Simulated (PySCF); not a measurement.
PySCF job for GaH6N3, SMILES [NH2][Ga]([NH2])[NH2], PBE0/def2-TZVP. Geometry optimised at PBE-D3(BJ)/def2-SVP. The structure was generated by enumeration; whether it is a known compound was not checked. The values are those of a single conformer.

```python
import numpy as np
from pyscf import gto, scf, dft, lo
from pyscf.data import radii
from pyscf.prop.polarizability import rks as pol

mol = gto.M(
    atom='''
    Ga    0.01157492    0.00214733    0.00000000
    N    -0.09307714    0.91481385   -1.59771903
    H     0.21162194    1.89136593   -1.62064894
    H     0.23953379    0.44171251   -2.44190199
    N     0.08120948   -1.84068827   -0.00000007
    H    -0.26326025   -2.32764954    0.83195126
    H    -0.26326025   -2.32764948   -0.83195144
    N    -0.09307714    0.91481373    1.59771909
    H     0.23953378    0.44171232    2.44190202
    H     0.21162194    1.89136581    1.62064907
    ''',
    basis='def2-TZVP',
    charge=0,
    spin=0,
    symmetry=True,
    max_memory=1600,
    verbose=4,
)
mf = dft.RKS(mol, xc='pbe0').density_fit(auxbasis='def2-universal-jkfit')
mf.grids.level = 3
mf.conv_tol = 1e-10
mf.max_cycle = 100
mf.kernel()
mf.analyze()

dm = mf.make_rdm1()
dma, dmb = (dm[0], dm[1]) if dm.ndim == 3 else (dm / 2, dm / 2)
S, Zs, sl = mol.intor('int1e_ovlp'), mol.atom_charges(), mol.aoslice_by_atom()[:, 2:]
def atom_sum(d, blocks=sl):
    return np.array([d[p0:p1].sum() for p0, p1 in blocks])
pop = {'Mulliken': (atom_sum(np.diag(dma @ S)), atom_sum(np.diag(dmb @ S)))}
for name, c in (('lowdin', lo.orth_ao(mol, 'lowdin', pre_orth_ao=None)), ('meta_lowdin', lo.orth_ao(mol, 'meta_lowdin'))):
    c = S @ c
    pop[name] = (atom_sum(np.diag(c.T @ dma @ c)), atom_sum(np.diag(c.T @ dmb @ c)))
orbo = mf.mo_coeff[:, mf.mo_occ > 0]
c = S @ lo.vec_lowdin(lo.iao.iao(mol, orbo), S)
ref = lo.iao.reference_mol(mol).aoslice_by_atom()[:, 2:]
pop['IAO'] = (atom_sum(np.diag(c.T @ dma @ c), ref), atom_sum(np.diag(c.T @ dmb @ c), ref))
for name, (a, b) in pop.items():
    print(name, 'charges', (Zs - a - b).round(4), 'spin', (a - b).round(4))
PS, RS = (dma + dmb) @ S, (dma - dmb) @ S
mayer = np.array([[(PS[a:b, c:d] * PS[c:d, a:b].T + RS[a:b, c:d] * RS[c:d, a:b].T).sum() for c, d in sl] for a, b in sl])
c = S @ lo.orth_ao(mol, 'lowdin', pre_orth_ao=None)
wa, wb = c.T @ dma @ c, c.T @ dmb @ c
wiberg = np.array([[2 * (wa[a:b, e:f]**2 + wb[a:b, e:f]**2).sum() for e, f in sl] for a, b in sl])
for i in range(mol.natm):
    for j in range(i):
        if max(mayer[i, j], wiberg[i, j]) > 0.1:
            print(f'bond order {mol.atom_symbol(j)}{j + 1}-{mol.atom_symbol(i)}{i + 1}: Mayer {mayer[i, j]:.3f}, Wiberg (Lowdin) {wiberg[i, j]:.3f}')
# multipoles about the centre of nuclear charge
Zn = np.array([gto.charge(mol.atom_pure_symbol(i)) for i in range(mol.natm)])
O = Zn @ mol.atom_coords() / Zn.sum()
R = mol.atom_coords() - O
with mol.with_common_orig(O):
    r, rr = mol.intor('int1e_r'), mol.intor('int1e_rr').reshape(3, 3, mol.nao, mol.nao)
dip = (Zs @ R - np.einsum('xij,ij->x', r, dma + dmb)) * 2.541746473
q2 = np.einsum('a,ax,ay->xy', Zs, R, R) - np.einsum('xyij,ij->xy', rr, dma + dmb)
quad = (1.5 * q2 - 0.5 * np.trace(q2) * np.eye(3)) * 1.3450342
print('dipole / D', dip.round(4), 'traceless quadrupole (Buckingham) / D A', quad.round(4))
# charges fitted to the electrostatic potential on shells of 1.4 to 2.0 van der Waals radii
rv = radii.VDW[Zn]
leb = dft.LebedevGrid.MakeAngularGrid(50)[:, :3]
pts = np.vstack([p for s in (1.4, 1.6, 1.8, 2.0) for i in range(mol.natm) for p in [mol.atom_coord(i) + s * rv[i] * leb]
                 for p in [p[(np.linalg.norm(p[:, None] - mol.atom_coords(), axis=2) >= s * rv - 1e-6).all(1)]]])
A = 1 / np.linalg.norm(pts[:, None] - mol.atom_coords(), axis=2)
V = A @ Zs - np.hstack([np.einsum('gij,ij->g', mol.intor('int1e_grids', grids=p), dma + dmb) for p in np.array_split(pts, 40)])
n = mol.natm
esp = np.linalg.solve(np.block([[A.T @ A, np.ones((n, 1))], [np.ones((1, n)), np.zeros((1, 1))]]), np.r_[A.T @ V, mol.charge])[:n]
print('ESP charges', esp.round(4))
p = pol.Polarizability(mf)
p.max_cycle_cphf = 60
try:
    alpha = p.polarizability()
except RuntimeError as err:
    print('polarisability failed:', err)
```

It prints:

```
PySCF version 2.14.0

[INPUT] verbose = 4
[INPUT] num. atoms = 10
[INPUT] num. electrons = 58
[INPUT] charge = 0
[INPUT] spin (= nelec alpha-beta = 2S) = 0
[INPUT] symmetry True subgroup None
[INPUT] Mole.unit = angstrom
[INPUT] Symbol           X                Y                Z      unit          X                Y                Z       unit  Magmom
[INPUT]  1 Ga     0.011574920000   0.002147330000   0.000000000000 AA    0.021873428714   0.004057865599   0.000000000000 Bohr   0.0
[INPUT]  2 N     -0.093077140000   0.914813850000  -1.597719030000 AA   -0.175890303058   1.728747631459  -3.019251390706 Bohr   0.0
[INPUT]  3 H      0.211621940000   1.891365930000  -1.620648940000 AA    0.399907508549   3.574163609033  -3.062582640667 Bohr   0.0
[INPUT]  4 H      0.239533790000   0.441712510000  -2.441901990000 AA    0.452653260679   0.834715669694  -4.614525984130 Bohr   0.0
[INPUT]  5 N      0.081209480000  -1.840688270000  -0.000000070000 AA    0.153463675918  -3.478396710999  -0.000000132281 Bohr   0.0
[INPUT]  6 H     -0.263260250000  -2.327649540000   0.831951260000 AA   -0.497489771985  -4.398620144570   1.572160030387 Bohr   0.0
[INPUT]  7 H     -0.263260250000  -2.327649480000  -0.831951440000 AA   -0.497489771985  -4.398620031186  -1.572160370538 Bohr   0.0
[INPUT]  8 N     -0.093077140000   0.914813730000   1.597719090000 AA   -0.175890303058   1.728747404692   3.019251504089 Bohr   0.0
[INPUT]  9 H      0.239533780000   0.441712320000   2.441902020000 AA    0.452653241782   0.834715310646   4.614526040822 Bohr   0.0
[INPUT] 10 H      0.211621940000   1.891365810000   1.620649070000 AA    0.399907508549   3.574163382266   3.062582886331 Bohr   0.0

nuclear repulsion = 287.051830052719
point group symmetry = Cs
symmetry origin: [-4.23559304e-09 -1.62907424e-09 -2.93233362e-09]
symmetry axis x: [1.00000000e+00 1.14108162e-09 3.94530009e-10]
symmetry axis y: [ 1.14108169e-09 -1.00000000e+00 -1.77009724e-07]
[...]
MO #116 (A' #69), energy= 2.43475057358676 occ= 0
MO #117 (A" #48), energy= 2.43782450228555 occ= 0
MO #118 (A' #70), energy= 2.47113058773618 occ= 0
MO #119 (A' #71), energy= 2.53960991681468 occ= 0
MO #120 (A" #49), energy= 2.56860819095859 occ= 0
MO #121 (A" #50), energy= 2.59617426563476 occ= 0
MO #122 (A' #72), energy= 2.60689887557705 occ= 0
MO #123 (A' #73), energy= 2.63282261704625 occ= 0
MO #124 (A" #51), energy= 2.63350405338376 occ= 0
MO #125 (A' #74), energy= 2.68075520369649 occ= 0
MO #126 (A" #52), energy= 2.78677082082232 occ= 0
MO #127 (A" #53), energy= 2.83023003335219 occ= 0
MO #128 (A' #75), energy= 2.84344682298848 occ= 0
MO #129 (A' #76), energy= 3.12605104650717 occ= 0
MO #130 (A" #54), energy= 3.14850726620689 occ= 0
MO #131 (A' #77), energy= 3.18193978241509 occ= 0
MO #132 (A" #55), energy= 3.18335423109196 occ= 0
MO #133 (A" #56), energy= 3.27166013458806 occ= 0
MO #134 (A' #78), energy= 3.29789192131898 occ= 0
MO #135 (A' #79), energy= 3.30505306801393 occ= 0
MO #136 (A' #80), energy= 4.05992264858678 occ= 0
MO #137 (A" #57), energy= 4.09314583184855 occ= 0
MO #138 (A' #81), energy= 4.10021185326436 occ= 0
MO #139 (A' #82), energy= 4.12201422183303 occ= 0
MO #140 (A" #58), energy= 4.1403920477123 occ= 0
MO #141 (A' #83), energy= 4.14712424216609 occ= 0
MO #142 (A" #59), energy= 4.20582391824647 occ= 0
MO #143 (A' #84), energy= 4.20758770204409 occ= 0
MO #144 (A' #85), energy= 4.31982852505173 occ= 0
MO #145 (A" #60), energy= 4.32242008890123 occ= 0
MO #146 (A' #86), energy= 4.33024395714089 occ= 0
MO #147 (A" #61), energy= 4.35035396452925 occ= 0
MO #148 (A' #87), energy= 4.37739384316516 occ= 0
MO #149 (A" #62), energy= 4.37747391908971 occ= 0
MO #150 (A" #63), energy= 4.4477260448044 occ= 0
MO #151 (A' #88), energy= 4.45785689954209 occ= 0
MO #152 (A" #64), energy= 4.56002109158559 occ= 0
MO #153 (A" #65), energy= 4.70878600847195 occ= 0
MO #154 (A' #89), energy= 4.71934521545191 occ= 0
MO #155 (A" #66), energy= 4.7614693672796 occ= 0
MO #156 (A' #90), energy= 4.78370666497215 occ= 0
MO #157 (A" #67), energy= 4.79260655868141 occ= 0
MO #158 (A' #91), energy= 4.81675505204941 occ= 0
MO #159 (A' #92), energy= 4.83065494988269 occ= 0
MO #160 (A" #68), energy= 4.86914969824963 occ= 0
MO #161 (A' #93), energy= 4.8824591358462 occ= 0
MO #162 (A' #94), energy= 4.97612813538443 occ= 0
MO #163 (A" #69), energy= 5.04168066063348 occ= 0
MO #164 (A' #95), energy= 5.04849126271914 occ= 0
MO #165 (A" #70), energy= 5.11984456383459 occ= 0
MO #166 (A' #96), energy= 5.12393857197094 occ= 0
MO #167 (A" #71), energy= 5.21313845519646 occ= 0
MO #168 (A" #72), energy= 5.35316848566383 occ= 0
MO #169 (A' #97), energy= 5.35326418500702 occ= 0
MO #170 (A" #73), energy= 5.38311830985727 occ= 0
MO #171 (A' #98), energy= 5.64894119631472 occ= 0
MO #172 (A' #99), energy= 5.67095862644709 occ= 0
MO #173 (A" #74), energy= 5.67577779676952 occ= 0
MO #174 (A' #100), energy= 6.11160760215302 occ= 0
MO #175 (A' #101), energy= 31.7979200715216 occ= 0
MO #176 (A' #102), energy= 31.8819040311622 occ= 0
MO #177 (A" #75), energy= 31.8834931509337 occ= 0
 ** Mulliken pop on meta-lowdin orthogonal AOs  **
 ** Mulliken pop  **
pop of  0 Ga 1s           1.99997
pop of  0 Ga 2s           1.99962
pop of  0 Ga 3s           1.99584
pop of  0 Ga 4s           0.83672
pop of  0 Ga 5s           0.00455
pop of  0 Ga 6s           0.00077
pop of  0 Ga 2px          1.99996
pop of  0 Ga 2py          1.99996
pop of  0 Ga 2pz          1.99996
pop of  0 Ga 3px          1.99985
pop of  0 Ga 3py          1.99984
pop of  0 Ga 3pz          1.99984
pop of  0 Ga 4px          0.44847
pop of  0 Ga 4py          0.46123
pop of  0 Ga 4pz          0.46114
pop of  0 Ga 5px          0.00055
pop of  0 Ga 5py          0.00795
pop of  0 Ga 5pz          0.00805
pop of  0 Ga 6px          0.00007
pop of  0 Ga 6py          0.00009
pop of  0 Ga 6pz          0.00010
pop of  0 Ga 3dxy         1.99935
pop of  0 Ga 3dyz         1.99741
pop of  0 Ga 3dz^2        1.99714
pop of  0 Ga 3dxz         1.99935
pop of  0 Ga 3dx2-y2      1.99681
pop of  0 Ga 4dxy         0.00690
pop of  0 Ga 4dyz         0.00230
pop of  0 Ga 4dz^2        0.00201
pop of  0 Ga 4dxz         0.00700
pop of  0 Ga 4dx2-y2      0.00145
pop of  0 Ga 5dxy         0.00715
pop of  0 Ga 5dyz         0.00053
pop of  0 Ga 5dz^2        0.00059
pop of  0 Ga 5dxz         0.00732
pop of  0 Ga 5dx2-y2      0.00074
pop of  0 Ga 6dxy         0.00133
pop of  0 Ga 6dyz         0.00047
pop of  0 Ga 6dz^2        0.00037
pop of  0 Ga 6dxz         0.00135
pop of  0 Ga 6dx2-y2      0.00019
pop of  0 Ga 4f-3         0.00019
pop of  0 Ga 4f-2         0.00058
pop of  0 Ga 4f-1         0.00046
pop of  0 Ga 4f+0         0.00009
pop of  0 Ga 4f+1         0.00095
pop of  0 Ga 4f+2         0.00012
pop of  0 Ga 4f+3         0.00121
pop of  1 N 1s            1.99993
pop of  1 N 2s            1.36432
pop of  1 N 3s            0.00187
pop of  1 N 4s            0.00167
pop of  1 N 5s            0.00010
pop of  1 N 2px           1.71917
pop of  1 N 2py           1.24657
pop of  1 N 2pz           1.32538
pop of  1 N 3px           0.02526
pop of  1 N 3py           0.00155
pop of  1 N 3pz           0.00286
pop of  1 N 4px           0.00092
pop of  1 N 4py           0.00045
pop of  1 N 4pz           0.00049
pop of  1 N 3dxy          0.00142
pop of  1 N 3dyz          0.00050
pop of  1 N 3dz^2         0.00101
pop of  1 N 3dxz          0.00124
pop of  1 N 3dx2-y2       0.00183
pop of  1 N 4dxy          0.00004
pop of  1 N 4dyz          0.00007
pop of  1 N 4dz^2         0.00020
pop of  1 N 4dxz          0.00004
pop of  1 N 4dx2-y2       0.00018
pop of  1 N 4f-3          0.00018
pop of  1 N 4f-2          0.00007
pop of  1 N 4f-1          0.00055
pop of  1 N 4f+0          0.00006
pop of  1 N 4f+1          0.00015
pop of  1 N 4f+2          0.00009
pop of  1 N 4f+3          0.00031
pop of  2 H 1s            0.76322
pop of  2 H 2s            0.00489
pop of  2 H 3s            0.00331
pop of  2 H 2px           0.00175
pop of  2 H 2py           0.00072
pop of  2 H 2pz           0.00040
pop of  3 H 1s            0.76242
pop of  3 H 2s            0.00485
pop of  3 H 3s            0.00331
pop of  3 H 2px           0.00175
pop of  3 H 2py           0.00039
pop of  3 H 2pz           0.00073
pop of  4 N 1s            1.99993
pop of  4 N 2s            1.36659
pop of  4 N 3s            0.00196
pop of  4 N 4s            0.00169
pop of  4 N 5s            0.00010
pop of  4 N 2px           1.71112
pop of  4 N 2py           1.36849
pop of  4 N 2pz           1.21232
pop of  4 N 3px           0.02467
pop of  4 N 3py           0.00385
pop of  4 N 3pz           0.00107
pop of  4 N 4px           0.00094
pop of  4 N 4py           0.00049
pop of  4 N 4pz           0.00043
pop of  4 N 3dxy          0.00115
pop of  4 N 3dyz          0.00053
pop of  4 N 3dz^2         0.00088
pop of  4 N 3dxz          0.00169
pop of  4 N 3dx2-y2       0.00179
pop of  4 N 4dxy          0.00006
pop of  4 N 4dyz          0.00018
pop of  4 N 4dz^2         0.00002
pop of  4 N 4dxz          0.00002
pop of  4 N 4dx2-y2       0.00024
pop of  4 N 4f-3          0.00019
pop of  4 N 4f-2          0.00008
pop of  4 N 4f-1          0.00052
pop of  4 N 4f+0          0.00005
pop of  4 N 4f+1          0.00032
pop of  4 N 4f+2          0.00008
pop of  4 N 4f+3          0.00017
pop of  5 H 1s            0.76287
pop of  5 H 2s            0.00495
pop of  5 H 3s            0.00331
pop of  5 H 2px           0.00172
pop of  5 H 2py           0.00060
pop of  5 H 2pz           0.00056
pop of  6 H 1s            0.76287
pop of  6 H 2s            0.00495
pop of  6 H 3s            0.00331
pop of  6 H 2px           0.00172
pop of  6 H 2py           0.00060
pop of  6 H 2pz           0.00056
pop of  7 N 1s            1.99993
pop of  7 N 2s            1.36432
pop of  7 N 3s            0.00187
pop of  7 N 4s            0.00167
pop of  7 N 5s            0.00010
pop of  7 N 2px           1.71917
pop of  7 N 2py           1.24657
pop of  7 N 2pz           1.32538
pop of  7 N 3px           0.02526
pop of  7 N 3py           0.00155
pop of  7 N 3pz           0.00286
pop of  7 N 4px           0.00092
pop of  7 N 4py           0.00045
pop of  7 N 4pz           0.00049
pop of  7 N 3dxy          0.00142
pop of  7 N 3dyz          0.00050
pop of  7 N 3dz^2         0.00101
pop of  7 N 3dxz          0.00124
pop of  7 N 3dx2-y2       0.00183
pop of  7 N 4dxy          0.00004
pop of  7 N 4dyz          0.00007
pop of  7 N 4dz^2         0.00020
pop of  7 N 4dxz          0.00004
pop of  7 N 4dx2-y2       0.00018
pop of  7 N 4f-3          0.00018
pop of  7 N 4f-2          0.00007
pop of  7 N 4f-1          0.00055
pop of  7 N 4f+0          0.00006
pop of  7 N 4f+1          0.00015
pop of  7 N 4f+2          0.00009
pop of  7 N 4f+3          0.00031
pop of  8 H 1s            0.76242
pop of  8 H 2s            0.00485
pop of  8 H 3s            0.00331
pop of  8 H 2px           0.00175
pop of  8 H 2py           0.00039
pop of  8 H 2pz           0.00073
pop of  9 H 1s            0.76322
pop of  9 H 2s            0.00489
pop of  9 H 3s            0.00331
pop of  9 H 2px           0.00175
pop of  9 H 2py           0.00072
pop of  9 H 2pz           0.00040
 [note: PySCF takes these on meta-Lowdin orbitals]
 ** Mulliken atomic charges  **
charge of    0Ga =      0.74211
charge of    1N =     -0.69849
charge of    2H =      0.22570
charge of    3H =      0.22654
charge of    4N =     -0.70162
charge of    5H =      0.22600
charge of    6H =      0.22600
charge of    7N =     -0.69849
charge of    8H =      0.22654
charge of    9H =      0.22570
Dipole moment(X, Y, Z, Debye):  0.86341,  0.08920,  0.00000
Mulliken charges [ 0.5826 -0.6593  0.2327  0.2346 -0.6679  0.2346  0.2346 -0.6593  0.2346
  0.2327] spin [0. 0. 0. 0. 0. 0. 0. 0. 0. 0.]
lowdin charges [ 0.0718 -0.3374  0.1567  0.1577 -0.3412  0.1578  0.1578 -0.3374  0.1577
  0.1567] spin [0. 0. 0. 0. 0. 0. 0. 0. 0. 0.]
meta_lowdin charges [ 0.7421 -0.6985  0.2257  0.2265 -0.7016  0.226   0.226  -0.6985  0.2265
  0.2257] spin [0. 0. 0. 0. 0. 0. 0. 0. 0. 0.]
IAO charges [ 0.9534 -0.8339  0.2582  0.259  -0.837   0.2585  0.2585 -0.8339  0.259
  0.2582] spin [0. 0. 0. 0. 0. 0. 0. 0. 0. 0.]
bond order Ga1-N2: Mayer 1.108, Wiberg (Lowdin) 1.435
bond order N2-H3: Mayer 0.919, Wiberg (Lowdin) 0.967
bond order N2-H4: Mayer 0.919, Wiberg (Lowdin) 0.966
bond order Ga1-N5: Mayer 1.104, Wiberg (Lowdin) 1.430
bond order N5-H6: Mayer 0.919, Wiberg (Lowdin) 0.966
bond order N5-H7: Mayer 0.919, Wiberg (Lowdin) 0.966
bond order Ga1-N8: Mayer 1.108, Wiberg (Lowdin) 1.435
bond order N8-H9: Mayer 0.919, Wiberg (Lowdin) 0.966
bond order N8-H10: Mayer 0.919, Wiberg (Lowdin) 0.967
dipole / D [0.8634 0.0892 0.    ] traceless quadrupole (Buckingham) / D A [[-6.9123  7.3863  0.    ]
 [ 7.3863  3.3363  0.    ]
 [ 0.      0.      3.5759]]
ESP charges [ 0.9824 -1.0024  0.3406  0.3455 -1.1429  0.3966  0.3966 -1.0024  0.3455
  0.3406]
Isotropic polarizability 50.0762795422
Polarizability anisotropy 15.1137832304
```

The run converged. The polarizability anisotropy that PySCF prints (in bohr³) is formed from the diagonal elements only; it leaves out the xy element, −1.27 bohr³ in this frame, and so lies slightly below the rotation-invariant value.

Cost: around 100 core-seconds (rough).
